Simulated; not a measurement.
Reactions of `OC[SiH](Cl)[SeH]`.

Isolated molecules relaxed with PBE0-D4/def2-TZVP; ΔE leaves out vibrations. CCSD(T)/CBS is the MP2 limit (def2-TZVPP, def2-QZVPP) plus CCSD(T) − MP2 in def2-TZVPP, frozen cores. This one scheme is used for every species, atoms too. For atomizations the MP2-based limit and the directly extrapolated one differ by several kJ/mol either way, and by 10 to 25 for some Ge, Se and Sn compounds, so smaller differences from it don't rank the levels. Open shells (•) are unrestricted, without spin–orbit coupling. Spin–orbit coupling would lower the free atoms: a little for C, Cl, O, Si; clearly for Se. For Se outer-core shells are correlated without core-valence functions, so the limit isn't a true one: a few kJ/mol of doubt a bond, and 10 to 20 or more in all where bonds break to atoms. Scalar relativity is left out up to krypton. One conformer a species, not always the lowest.

| reaction | CCSD(T)/CBS(def2) (eV) |
| --- | --- |
| `OC[SiH](Cl)[SeH]` + `B1C[SiH2]1` → `[SeH][SiH]1BC1` + `OC[SiH2]Cl` | -0.11 |
| `OC[SiH](Cl)[SeH]` + H₂S → `S[SiH](Cl)[SeH]` + CH₃OH | ? |
| `OC[SiH](Cl)[SeH]` + H₂ → H₂Se + `OC[SiH2]Cl` | ? |
| `OC[SiH](Cl)[SeH]` + `F[SiH3]` → `F[SiH2][SeH]` + `OC[SiH2]Cl` | -0.05 |
| `OC[SiH](Cl)[SeH]` → C• + Cl• + 5 H• + O• + Se• + Si• | 34.88 |
| `OC[SiH](Cl)[SeH]` → `OC[SeH]` + `[SiH]Cl` | 2.96 |
| `OC[SiH](Cl)[SeH]` + CH₄ → `C[SiH](Cl)[SeH]` + CH₃OH | -0.17 |

**Question.** Fill in the missing values. (An estimate is asked.)

**Answer.** The calculation gave: `OC[SiH](Cl)[SeH]` + H₂S → `S[SiH](Cl)[SeH]` + CH₃OH: -0.76 eV; `OC[SiH](Cl)[SeH]` + H₂ → H₂Se + `OC[SiH2]Cl`: +0.47 eV.

Largest T1 diagnostic: 0.014, for `B1C[SiH2]1`.

Wall-clock times of runs on species here (2 to 10 atoms): PBE0-D4/def2-TZVPP single point (15 runs), 0.05 to 4.9 s each; PBE0-D4/def2-TZVP relaxation (15 runs), 0.15 to 54 s each; CCSD(T)/def2-TZVPP single point (15 runs), 0.1 s to 5.3 min each; PBE0-D4/def2-TZVP vibrational analysis (15 runs), 0.15 s to 3.7 min each. They ran on 2 to 4 threads of various AMD EPYC, Arm Neoverse and Intel Xeon processors (where recorded). Some hosts were shared with other jobs. The program was a development build.
